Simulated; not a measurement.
C2H4FNSi can be A, `N=C=C(F)[SiH3]`, or B, `FC1=C[SiH2]N1`.

Gas-phase electronic energies from the program, PBE0-D4/def2-TZVP geometries. CCSD(T)/CBS is the MP2 limit (def2-TZVPP, def2-QZVPP) plus CCSD(T) − MP2 in def2-TZVPP, frozen cores. DFT in def2-TZVPP. B3LYP here is the variant with VWN-RPA as its local correlation; programs differ in this. Each species was taken in one conformer, which may not be the lowest.

A:

```xyz
9

N     1.563    1.874    0.257
C     1.090    0.804   -0.081
C     0.566   -0.384   -0.288
F     1.306   -1.325   -0.937
Si   -1.156   -0.825    0.254
H     1.449    2.643   -0.403
H    -1.121   -1.972    1.197
H    -1.990   -1.195   -0.918
H    -1.707    0.381    0.920
```

B:

```xyz
9

F    -0.856    0.647   -2.100
C    -0.460    0.245   -0.904
C    -1.150    0.189    0.252
Si    0.442   -0.356    0.975
N     0.834   -0.242   -0.769
H    -2.200    0.345    0.422
H     1.216    0.607    1.797
H     0.595   -1.722    1.529
H     1.579    0.286   -1.202
```

Question: Which is lower in electronic energy at CCSD(T)/CBS, and by how much? (Best estimate.)

Answer: the program gave: B, by 33.2 kcal/mol.

Question: Give E(B) − E(A) in kcal/mol with CCSD/def2-TZVPP, ωB97M-V, BLYP-D4, MP2/def2-TZVPP, B3LYP, B3LYP-D4, B2PLYP. (An estimate is asked.)

Answer: The calculation gave: CCSD/def2-TZVPP -32.1, ωB97M-V -33.1, BLYP-D4 -22.8, MP2/def2-TZVPP -35.8, B3LYP -26.4, B3LYP-D4 -27.1, B2PLYP -29.5. None reverses the order clearly.

Question: Does the order hold for the free energy at 298.15 K (harmonic terms from PBE0-D4)? (Estimate.)

Answer: The calculation gave: Yes: G(B) − G(A) = -28.9 kcal/mol, for one conformer each.

Largest T1 diagnostic: 0.015.

From r2SCAN to r2SCAN0 (25 % exact exchange), in def2-TZVPP and without D4, E(B) − E(A) moves by −3.5 kcal/mol. In def2-TZVPP, CCSD(T) changes the Hartree–Fock value by −2.0 kcal/mol (the triples alone add +0.3 kcal/mol) and MP2 changes it by −5.9 kcal/mol.

Wall times of runs on species here (9 atoms): BLYP-D4/def2-TZVPP single point (2 runs), 2.9 to 3.1 s each; B3LYP-D4/def2-TZVPP single point (2 runs), 6 s each; B97M-V/def2-TZVPP single point (2 runs), 11 to 13 s each; MP2/def2-QZVPP single point (2 runs), 26 s each; PBE0-D4/def2-TZVP relaxation (2 runs), 37 s to 2.6 min each; PBE0-D4/def2-TZVP vibrational analysis (2 runs), 2.9 to 3 min each. They ran on 2 threads of Arm Neoverse V1. The hosts were shared, and the program was a development build.
